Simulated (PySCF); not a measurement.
Cost against size for one kind of job: GIAO PBE0/pcSseg-1 NMR shielding, non-relativistic, gas phase in PySCF; work: shieldings, ring-centre shieldings, charges and field gradients. Hardware: one thread of an Arm Neoverse N1, on a shared host. Times come from a shared host and carry two figures at best. Peak memory is the resident size of the whole Python process, interpreter and libraries included.

| species (SMILES) | atoms | electrons | basis functions | SCF cycles | wall time | peak memory |
| --- | --- | --- | --- | --- | --- | --- |
| [Cl][GeH2][SiH2]C1(Cl)CC1 | 15 | 106 | 204 | 11 | 72 s | 0.86 GiB |
| [SiH3]O[Si]1(Cl)O[SiH2][SiH2]O1 | 15 | 104 | 206 | 13 | 70 s | 0.95 GiB |
| C#C[C@H]1CCCB1OC | 20 | 66 | 208 | 15 | ? | ? |
| CC(=O)O[C@H]1C[O][GeH2][O]1 | 17 | 96 | 217 | 13 | ? | ? |
| C#C[SiH2][Ge@H]1[CH2]CS[SiH2]1 | 18 | 110 | 231 | 13 | ? | ? |

Question: Estimate the withheld figures.

Answer: `C#C[C@H]1CCCB1OC`: 72 s, 1.0 GiB; `CC(=O)O[C@H]1C[O][GeH2][O]1`: 82 s, 0.97 GiB; `C#C[SiH2][Ge@H]1[CH2]CS[SiH2]1`: 1.8 min, 1.0 GiB.

Question: Which species took longest, and how many times the shortest run?

Answer: `C#C[SiH2][Ge@H]1[CH2]CS[SiH2]1`, at 1.8 min: about 1.5 times the shortest (70 s).
